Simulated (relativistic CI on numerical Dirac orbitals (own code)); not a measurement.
# Electric-dipole lines of Cf62+

These numbers are calculated, not measured: Dirac-Coulomb-Breit CI, separate exchange-only KLI orbitals for each configuration, model QED, unscaled Slater integrals (own radial code, finite nucleus).

CI space (outside the closed core [Ar] 3d10): 4s²4p⁶, 4s²4p⁵4d, 4s²4p⁵4f, 4s4p⁶4d, 4s4p⁶4f, 4s²4p⁵5s, 4p⁶4d4f, 4s²4p⁵5p, 4s²4p⁵5d, 4s4p⁶5s, 4s²4p⁵5f, 4s4p⁶5p, 4s²4p⁵5g, 4p⁶4f5s, 4s4p⁶5d, 4s²4p⁵6s, 4s4p⁶5f, 4s²4p⁵6p, 4s4p⁶5g, 4s²4p⁵6d, 4s²4p⁵6f, 4p⁶4d², 4p⁵4d³, 4p⁵4d²4f, 4p⁵4d²5s, 4p⁵4d²5p, 4p⁶4f², 4p⁵4d4f², 4p⁵4f³, 4p⁵4f²5s, 4p⁵4f²5p, 4p⁶4d5s, 4p⁵4d4f5s, 4p⁵4d5s², 4p⁵4d5s5p. Double excitations out of closed p, d and f shells are left out; levels of such configurations are missing from the list, as are those of other unlisted configurations, and high levels can miss mixing partners. These lack a partner that the ground configuration has and come out too high: 4s²4p⁵5d, 4s²4p⁵5f, 4s²4p⁵5g, 4s²4p⁵6s, 4s²4p⁵6p.

```
λ vac (nm)               Lower                Upper   A (s⁻¹)        gf  Branching (%)
   0.65683      4s²4p⁶ ¹S0 [1]   4s²4p⁵5d ¹P°1 [56]  3.89e+13  7.55e-01           92.8
   0.69945  4s²4p⁵4d ³F°2 [18]   4s²4p⁵5f ³G3 [282]  4.50e+13  2.31e+00           92.1
   0.70074   4s²4p⁵4d ³P°1 [3]    4s²4p⁵5f ³D2 [69]  2.74e+13  1.01e+00           55.5
   0.70156   4s²4p⁵4d ³D°2 [5]    4s²4p⁵5f ³F3 [70]  3.56e+13  1.84e+00           73.0
   0.70211   4s²4p⁵4d ³F°3 [4]    4s²4p⁵5f ³G4 [68]  4.44e+13  2.96e+00           91.6
   0.73000   4s²4p⁵4d ³F°4 [6]    4s²4p⁵5f ³G5 [71]  4.92e+13  4.33e+00           99.5
   0.73018  4s²4p⁵4d ³P°2 [20]   4s²4p⁵5f ³D3 [307]  4.60e+13  2.57e+00           93.8
   0.73049   4s²4p⁵4d ¹D°2 [7]    4s²4p⁵5f ¹F3 [73]  4.09e+13  2.29e+00           82.0
   0.73107  4s²4p⁵4d ³F°3 [21]   4s²4p⁵5f ³G4 [312]  4.91e+13  3.54e+00           99.4
   0.73294   4s²4p⁵4d ³D°3 [8]    4s²4p⁵5f ³F4 [74]  4.34e+13  3.14e+00           88.1
   0.74629   4s²4p⁵4d ¹P°1 [9]    4s²4p⁵5f ¹D2 [72]  3.86e+13  1.61e+00           80.9
   0.82644   4s²4p⁵4f ³D1 [10]  4s²4p⁵5g ³F°2 [100]  7.12e+13  3.65e+00           76.0
   0.82871   4s²4p⁵4f ³D2 [12]  4s²4p⁵5g ³F°3 [102]  6.46e+13  4.66e+00           70.2
   0.82917   4s²4p⁵4f ³G4 [11]  4s²4p⁵5g ³H°5 [101]  8.47e+13  9.61e+00           96.0
   0.82952   4s²4p⁵4f ³F3 [13]  4s²4p⁵5g ³G°4 [104]  7.51e+13  6.98e+00           83.9
   0.84002   4s²4p⁵4f ³G5 [14]  4s²4p⁵5g ³H°6 [103]  8.66e+13  1.19e+01           99.7
   0.84004   4s²4p⁵4f ¹F3 [15]  4s²4p⁵5g ¹G°4 [106]  7.99e+13  7.61e+00           89.2
   0.84169   4s²4p⁵4f ³F4 [16]  4s²4p⁵5g ³G°5 [108]  8.15e+13  9.52e+00           92.8
   0.84248   4s²4p⁵4f ¹D2 [17]  4s²4p⁵5g ¹F°3 [107]  7.55e+13  5.62e+00           85.3
   0.85792      4s²4p⁶ ¹S0 [1]   4s²4p⁵5s ¹P°1 [35]  2.35e+13  7.77e-01           99.9
   0.96832   4s²4p⁵4d ³F°3 [4]    4s²4p⁵5p ³D2 [37]  1.31e+13  9.20e-01           69.9
    1.7667      4s²4p⁶ ¹S0 [1]   4s²4p⁵4d ³D°1 [19]  1.43e+13  2.00e+00          100.0
    1.9655   4s²4p⁵4d ¹D°2 [7]     4s4p⁶4d ¹D2 [25]  5.04e+12  1.46e+00           40.2
    1.9866   4s²4p⁵4d ³F°3 [4]     4s4p⁶4d ³D2 [23]  8.53e+12  2.52e+00           66.4
    1.9869   4s²4p⁵4f ¹F3 [15]    4s4p⁶4f ¹F°3 [33]  4.36e+12  1.81e+00           34.1
    1.9906   4s²4p⁵4d ³D°3 [8]     4s4p⁶4d ¹D2 [25]  3.83e+12  1.14e+00           30.6
    1.9909   4s²4p⁵4f ³G5 [14]    4s4p⁶4f ³F°4 [32]  7.77e+12  4.16e+00           59.9
    1.9920   4s²4p⁵4f ³G4 [11]    4s4p⁶4f ³F°3 [31]  7.94e+12  3.31e+00           59.2
    1.9931   4s²4p⁵4d ³F°4 [6]     4s4p⁶4d ³D3 [24]  7.62e+12  3.18e+00           61.8
    1.9940   4s²4p⁵4d ³D°2 [5]     4s4p⁶4d ³D2 [23]  3.27e+12  9.74e-01           25.5
    1.9943   4s²4p⁵4d ³P°1 [3]     4s4p⁶4d ³D1 [22]  5.62e+12  1.01e+00           41.4
    2.0095   4s²4p⁵4d ³D°2 [5]     4s4p⁶4d ³D1 [22]  5.16e+12  9.38e-01           38.0
    2.0246   4s²4p⁵4f ³F4 [16]    4s4p⁶4f ³F°4 [32]  3.31e+12  1.83e+00           25.5
    2.0320   4s²4p⁵4d ³D°3 [8]     4s4p⁶4d ³D3 [24]  3.38e+12  1.46e+00           27.4
    3.0733     4p⁶4d² ³F2 [42]   4p⁶4d4f ³G°3 [116]  5.44e+12  5.39e+00            n/a
    3.2054     4p⁶4d² ¹G4 [46]   4p⁶4d4f ³G°5 [155]  2.61e+12  4.42e+00            n/a
    3.2721   4s²4p⁵4d ³D°2 [5]    4s²4p⁵4f ³F3 [13]  9.96e+11  1.12e+00           76.1
    3.2964   4s²4p⁵4d ³F°3 [4]    4s²4p⁵4f ³G4 [11]  1.20e+12  1.76e+00           96.4
    3.3924      4s²4p⁶ ¹S0 [1]    4s²4p⁵4d ¹P°1 [9]  3.03e+12  1.57e+00          100.0
    3.4374     4p⁶4d² ³F4 [58]    4p⁵4d³ ³F°4 [173]  3.12e+12  4.98e+00            n/a
    3.8726   4s²4p⁵4d ¹D°2 [7]    4s²4p⁵4f ¹F3 [15]  6.58e+11  1.04e+00           85.4
    3.8821   4s²4p⁵4d ³F°4 [6]    4s²4p⁵4f ³G5 [14]  7.94e+11  1.97e+00          100.0
    3.8917   4s²4p⁵5p ³D2 [37]   4s²4p⁵5d ³F°3 [50]  2.31e+12  3.68e+00           40.9
    3.9005   4s²4p⁵4d ³D°3 [8]    4s²4p⁵4f ³F4 [16]  7.23e+11  1.48e+00           87.5
    4.4636  4s²4p⁵5s ³P°2 [34]    4s²4p⁵5p ³D3 [39]  1.53e+12  3.21e+00           11.9
```

Terms are leading LS components. Brackets give the number of a level in order of energy, since labels repeat. The list gives strong lines, with weight on those to low levels, without lines whose two gauges differ by over a factor of 2.5, among the lowest 400 of 2891 levels, so that lines to higher ones, which can be the strongest, are missing. Levels whose partners in the same complex of configurations lie outside the list can be far off, and so can their lines. Rates are taken at the computed energies, electric ones in the length gauge.

At this charge energies of transitions that change n are usually good to better than 1 %, and those within a shell (Δn = 0) to a few per cent.

LS names give the leading component of a level, which can be under half, so a name can repeat, a term be missing and a line seem to break the LS rules.

Timing: the run behind this took 3.7 s on one thread of Arm Neoverse V2. The host was shared, so the time is rough.
